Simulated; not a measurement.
Reactions of H6MgO2Si2 (`[SiH3][O][Mg][O][SiH3]`).

Calculated with an electronic-structure code (gas phase, PBE0-D4/def2-TZVP geometries, no zero-point term in ΔE). CCSD(T)/CBS adds triple-zeta CCSD(T) − MP2 to the extrapolated MP2 energy (def2 sets, frozen cores). This one scheme is used for every species. Functionals use def2-TZVPP. def2 core potentials past Kr. For Br, Cd, Mg, Se outer-core shells are correlated without core-valence functions, which leaves a few kJ/mol of doubt a bond. Scalar relativity is left out up to krypton. One conformer a species, not always the lowest.

| reaction | ωB97M-V (kJ/mol) | CCSD(T)/CBS(def2) (kJ/mol) |
| --- | --- | --- |
| `[SiH3][O][Mg][O][SiH3]` + `O[Si]F` → `F[Si]O[SiH3]` + `[OH][Mg][O][SiH3]` | 22 | 27 |
| `[SiH3][O][Mg][O][SiH3]` + `[NH2][Cd][NH2]` → `[NH2][Mg][O][SiH3]` + `[NH2][Cd][O][SiH3]` | 52 | 61 |
| `[SiH3][O][Mg][O][SiH3]` + `O[SiH](Br)O[SiH3]` → `[SiH3]O[SiH](Br)O[SiH3]` + `[OH][Mg][O][SiH3]` | 15 | 19 |
| `[SiH3][O][Mg][O][SiH3]` + `NCS` → `[SiH3]NCS` + `[OH][Mg][O][SiH3]` | 69 | 75 |
| `[SiH3][O][Mg][O][SiH3]` + `[CH3][AlH][SH]` → `[CH3][AlH][S][SiH3]` + `[OH][Mg][O][SiH3]` | 58 | 63 |
| `[SiH3][O][Mg][O][SiH3]` + `BB` → `BB[SiH3]` + `[OH][Mg][O][SiH3]` | 123 | 128 |
| `[SiH3][O][Mg][O][SiH3]` + `N[SiH2][SeH]` → `N[SiH2][Se][SiH3]` + `[OH][Mg][O][SiH3]` | 53 | 57 |
| `[SiH3][O][Mg][O][SiH3]` + `B[SiH2]N` → `B[SiH2]N[SiH3]` + `[OH][Mg][O][SiH3]` | 64 | 70 |
| `[SiH3][O][Mg][O][SiH3]` + `CCBSC` → `CCBS[SiH3]` + `C[O][Mg][O][SiH3]` | 119 | 124 |
| `[SiH3][O][Mg][O][SiH3]` + `C[SiH2][SiH]1[CH2][AlH]1` → `[SiH3][SiH2][SiH]1[CH2][AlH]1` + `C[O][Mg][O][SiH3]` | 210 | 213 |

Largest T1 diagnostic: 0.015, for `[NH2][Cd][O][SiH3]`.

Wall times of runs on species here (4 to 14 atoms): PBE0-D4/def2-TZVPP single point (24 runs), 0.75 to 5 s each on 2 to 4 threads, plus one NVIDIA H100 GPU for one of the runs; PBE0-D4/def2-TZVP vibrational analysis (17 runs), 17 s to 3 min each on 2 to 4 threads. They ran on various AMD EPYC, Arm Neoverse and Intel Xeon processors (where recorded). Some hosts and some GPUs were shared, so the times are rough. The program was a development build.
